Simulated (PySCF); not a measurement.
Input and output of a TDDFT job on Ni(PH3)3(CO), `[O+]#[C-]->[Ni](<-[PH3])(<-[PH3])<-[PH3]`.

Computed with TDDFT wB97X-D/def2-SVPD, vertical, gas phase, core orbitals frozen in the response (PySCF).

Input of the driver that calls PySCF (job settings, then Cartesian coordinates in Å):

```
{"job": {"kind": "uv", "xc": "wB97X-D", "basis": "def2-SVPD", "ip": false, "nstates": 15}, "charge": 0, "multiplicity": 1}
Ni    -0.2688    -0.4122    -0.1639
P     -0.1839    -0.3330     1.9796
H      0.4829     0.7123     2.6929
H      0.4213    -1.3818     2.7366
H     -1.3617    -0.2772     2.7854
P      1.7667    -0.3710    -0.8346
H      2.6535    -1.4581    -0.5682
H      2.7076     0.6325    -0.4431
H      2.0964    -0.2915    -2.2222
P     -1.1582     1.4310    -0.8104
H     -2.5178     1.7520    -0.5145
H     -1.2609     1.7636    -2.1952
H     -0.6602     2.7157    -0.4275
C     -1.1069    -1.8156    -0.7752
O     -1.6427    -2.7428    -1.1957
```

The self-consistent field part of the output:

```
coarse grid: 59288 points
cycle   1  E = -2629.7966877016  dE =  2.002e+01  |g| = 8.807e+00  |ddm| = 7.677e+00
cycle   2  E = -2588.0202072837  dE =  4.178e+01  |g| = 1.141e+01  |ddm| = 3.300e+02
cycle   3  E = -2643.7744505776  dE = -5.575e+01  |g| = 5.468e+00  |ddm| = 3.248e+02
cycle   4  E = -2636.2330282713  dE =  7.541e+00  |g| = 8.004e+00  |ddm| = 1.116e+02
cycle   5  E = -2647.4263403636  dE = -1.119e+01  |g| = 5.163e+00  |ddm| = 1.128e+02
cycle   6  E = -2638.1565293306  dE =  9.270e+00  |g| = 8.871e+00  |ddm| = 2.407e+01
cycle   7  E = -2638.8811635791  dE = -7.246e-01  |g| = 8.739e+00  |ddm| = 2.285e+01
cycle   8  E = -2638.5568851737  dE =  3.243e-01  |g| = 8.790e+00  |ddm| = 7.451e+01
cycle   9  E = -2639.2347502068  dE = -6.779e-01  |g| = 8.680e+00  |ddm| = 4.030e+01
cycle  10  E = -2649.0487827258  dE = -9.814e+00  |g| = 3.398e+00  |ddm| = 3.447e+01
cycle  11  E = -2650.4428087250  dE = -1.394e+00  |g| = 6.210e-01  |ddm| = 2.754e+00
cycle  12  E = -2650.5283094648  dE = -8.550e-02  |g| = 4.999e-01  |ddm| = 2.296e+00
cycle  13  E = -2650.5662944553  dE = -3.798e-02  |g| = 1.213e-01  |ddm| = 6.475e-01
cycle  14  E = -2650.5682387663  dE = -1.944e-03  |g| = 6.976e-02  |ddm| = 1.405e-01
cycle  15  E = -2650.5689334870  dE = -6.947e-04  |g| = 2.457e-02  |ddm| = 9.113e-02
cycle  16  E = -2650.5690828385  dE = -1.494e-04  |g| = 4.160e-03  |ddm| = 3.570e-02
cycle  17  E = -2650.5690974282  dE = -1.459e-05  |g| = 2.558e-03  |ddm| = 1.485e-02
cycle  18  E = -2650.5690999223  dE = -2.494e-06  |g| = 3.896e-04  |ddm| = 6.033e-03
final grid: 119584 points
cycle  19  E = -2650.5692896022  dE = -8.316e-07  |g| = 1.277e-03  |ddm| = 1.160e-02
cycle  20  E = -2650.5692867044  dE =  2.898e-06  |g| = 5.149e-03  |ddm| = 4.295e-03
cycle  21  E = -2650.5692898524  dE = -3.148e-06  |g| = 2.403e-04  |ddm| = 3.622e-03
cycle  22  E = -2650.5692898684  dE = -1.599e-08  |g| = 1.242e-04  |ddm| = 4.254e-04
cycle  23  E = -2650.5692898740  dE = -5.619e-09  |g| = 6.612e-05  |ddm| = 2.543e-04
cycle  24  E = -2650.5692898762  dE = -2.236e-09  |g| = 1.651e-05  |ddm| = 1.794e-04
cycle  25  E = -2650.5692898766  dE = -3.392e-10  |g| = 5.601e-06  |ddm| = 8.462e-05
converged SCF energy = -2650.5692898766
```

What follows in the output?

```
Static polarisability (au): isotropic 130.796, principal 129.825 131.170 131.393

Singlet excitations
state   eV       nm        f      main configurations
  1   4.1675    297.5   0.00000   H->L+1 0.29, H-1->L+2 0.18, H-1->L 0.09
  2   4.4404    279.2   0.03012   H-1->L+1 0.16, H->L+2 0.14, H-2->L+2 0.13
  3   4.4522    278.5   0.00174   H-2->L+1 0.27, H->L+1 0.19, H-1->L+2 0.12
  4   4.4722    277.2   0.03172   H-2->L+1 0.14, H-2->L+2 0.12, H->L+1 0.10
  5   4.4881    276.3   0.00080   H-2->L+1 0.32, H-2->L+2 0.17, H-2->L 0.09
  6   4.8340    256.5   0.05568   H-1->L+1 0.19, H->L+2 0.10
  7   5.0761    244.3   0.00504   H-2->L+4 0.40, H->L+4 0.17, H-1->L+4 0.12
  8   5.0999    243.1   0.00534   H-2->L+3 0.46, H->L+3 0.12
  9   5.1022    243.0   0.00151   H->L+3 0.22, H-2->L+3 0.16, H-1->L+4 0.15
 10   5.1855    239.1   0.00126   H-4->L+1 0.17, H-3->L+1 0.15, H->L+3 0.11
 11   5.2033    238.3   0.01252   H-1->L+4 0.18, H-2->L+3 0.12, H-4->L+1 0.09
 12   5.2196    237.5   0.01059   H-2->L+4 0.20, H-3->L+1 0.12, H-1->L+3 0.11
 13   5.2852    234.6   0.00229   H->L+4 0.26, H-1->L+3 0.24, H-1->L+1 0.10
 14   5.3607    231.3   0.14332   H->L+2 0.24, H->L+5 0.15, H->L 0.11
 15   5.3776    230.6   0.13371   H-1->L 0.25, H-1->L+5 0.13, H->L+3 0.09

Triplet excitations (Tamm-Dancoff, eV): 3.6721 3.9219 3.9288 4.0500
```

The SCF starts on a coarse grid; the energy jumps when the final grid takes over, and dE counts afresh there. The run used 221 basis functions and 25 SCF iterations for the ground state.

The run took 77 s (grids of density and orbitals included) on one thread, Arm Neoverse V2 (aarch64), shared host, and the process peaked at 1.1 GiB of memory.

Isolated species at its PBE0-D3(BJ)/def2-SVP geometry, gas phase.

wB97X-D is run here without its empirical dispersion term; that term would change no orbital, density or response property at a fixed geometry.
